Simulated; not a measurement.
Results at the PBE0-D4/def2-TZVP geometry: LUMO energy (ωB97M-V/def2-TZVPP) 0.45 eV; HOMO–LUMO gap (PBE0/def2-TZVPP) 5.92 eV; HOMO energy (B3LYP/def2-TZVPP) -7.45 eV.

Each molecule was computed in one conformer, which needn't be the lowest.

Q: Which molecule gave them?
A. `[NH]=[Mo](=[NH])([OH])[F]`
B. `C[N]=[Mo]([OH])(=[N]C)[O]C`
C. `[NH2][Mo]([NH2])(=[O])=[O]`
D. `[NH2][Mo](=[O])(=[O])[OH]`

A: C. The others give `[NH]=[Mo](=[NH])([OH])[F]`: 0.45, 6.48, -7.89; `C[N]=[Mo]([OH])(=[N]C)[O]C`: 1.08, 6.02, -6.53; `[NH2][Mo](=[O])(=[O])[OH]`: 0.24, 6.47, -8.20.

B3LYP here is the variant with VWN-RPA as its local correlation; programs differ in this.

Wall times of runs on species here: PBE0-D4/def2-TZVP vibrational analysis (3 runs), 51 to 88 s each. They ran on 4 threads of Intel Xeon 6975P-C or Intel Xeon Platinum 8488C (where recorded). Some shared hosts; development build.
